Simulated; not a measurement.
Trial structure: FH5O2Si2 (intended: SMILES O[SiH2][Si@H](O)F), flat 2D drawing with 0.05 A of noise.

```xyz
10

O     -2.3518     1.0901     0.0738
Si    -0.7235     0.1601    -0.0280
Si     0.8654    -0.6505     0.0746
O      1.8236     0.8865    -0.0457
F      2.4317    -1.4580     0.0220
H     -3.2828     0.5847     0.0634
H     -1.5867    -1.1078    -0.0737
H     -0.1047     1.4800    -0.0451
H      0.1332    -1.9926    -0.0615
H      2.7957     1.0074     0.0201
```
Charge 0, spin multiplicity 1.

Level of theory: PBE0/def2-TZVP, restricted.

After 25 energy evaluations the energy has fallen by 245.4 kcal/mol and the intended bonds are there, as the stereoisomer O[SiH2][Si@@H](O)F. The end point (C1): minimum.

Final geometry:
Bonds (Å): O1–Si2 1.650, O1–H6 0.958, Si2–Si3 2.346, Si2–H7 1.493, Si2–H8 1.492, Si3–O4 1.635, Si3–F5 1.603, Si3–H9 1.489, O4–H10 0.959; angles (°): Si2–O1–H6 117.9, O1–Si2–Si3 108.3, O1–Si2–H7 111.6, O1–Si2–H8 111.9, Si3–Si2–H7 109.1, Si3–Si2–H8 109.3, H7–Si2–H8 106.6, Si2–Si3–O4 108.2, Si2–Si3–F5 110.4, Si2–Si3–H9 112.6, O4–Si3–F5 110.2, O4–Si3–H9 110.6, F5–Si3–H9 104.9, Si3–O4–H10 118.8.

Another start of this set ends 1.46 kcal/mol lower at this level (same bonds; that end against this one: sorted bond angles differing by up to 8°; O–Si–Si–O torsions 19° against 60°; C1). Bonds are judged by distance (1.2 times the sum of covalent radii, 1.32 for bridging hydrogen, 1.5 where pieces are held stiffly; atoms across a flat four-ring of two O, N, S or halogen bridges, and doubly bridged s-block atoms, are not joined).
